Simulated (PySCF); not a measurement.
Molecule: `C=CCC(=C)C(C)=S`, C7H10S.

Geometry (Å), atoms numbered from 1 in this order:
```xyz
18

C    -1.7272    1.5049    1.1852
C    -1.2576    0.2731    1.1246
C    -0.9993   -0.4810   -0.1471
C     0.3984   -1.0529   -0.1557
C     0.5955   -2.3573    0.0646
C     1.5220   -0.1525   -0.3770
C     1.2550    1.2519   -0.7982
S     3.0727   -0.6397   -0.1685
H    -1.9656    2.0693    0.2974
H    -1.9060    2.0007    2.1240
H    -1.0318   -0.2743    2.0306
H    -1.7091   -1.3107   -0.2053
H    -1.1672    0.1673   -1.0077
H    -0.2234   -3.0354    0.2325
H     1.5872   -2.7765    0.0774
H     0.7051    1.2700   -1.7399
H     2.1922    1.7872   -0.9269
H     0.6504    1.7622   -0.0483
```

Frames of a GFN2-xTB Langevin trajectory at 300 K; GIAO PBE0/pcSseg-1 shieldings in PySCF 2.14.0 with density-fitted response routines, gas phase, non-relativistic; equivalent atoms averaged within each frame.

δ = σ(ref) − σ, references computed at the same level: TMS for 13C (σref 186.93), 1H (σref 31.72); 33S (σref 503.73) vs CS2. The references are static minima.

Problem. How do the shifts (ppm) fluctuate along the trajectory?

Solution. 
```
         time (fs)     C6     C4     C2     C5     C1    C3    C7    S8   H15   H11
               250  273.0  166.5  154.6  136.4  123.1  48.6  42.1  1088  7.23  6.57
               425  262.9  165.8  147.4  142.5  122.7  49.3  43.0  1016  7.09  5.98
               625  269.2  160.7  141.0  122.3  123.7  51.1  47.7  1023  6.41  5.89
               800  260.8  167.7  152.1  141.2  133.6  38.8  37.1  1080  6.67  6.11
              1000  270.2  162.7  161.8  134.0  130.6  39.0  40.0  1106  7.13  6.00
    mean of frames  267.2  164.7  151.4  135.3  126.7  45.4  42.0  1063  6.91  6.11
standard deviation    5.1    2.9    7.8    8.0    5.0   6.0   3.9    40  0.35  0.27
```

5 frames give an uncertainty of the mean of about the standard deviation over 2.2 at best, since frames this close in time may not be independent; classical motion lacks zero-point vibration, and the reference would need the same averaging.

Cost: 5 timed runs behind this (PBE0/pcSseg-1 NMR shielding; inputs of 18 atoms) took 27 to 37 s of wall time each (median 28 s), on one thread of Arm Neoverse V1. The hosts were shared, so the times are rough.
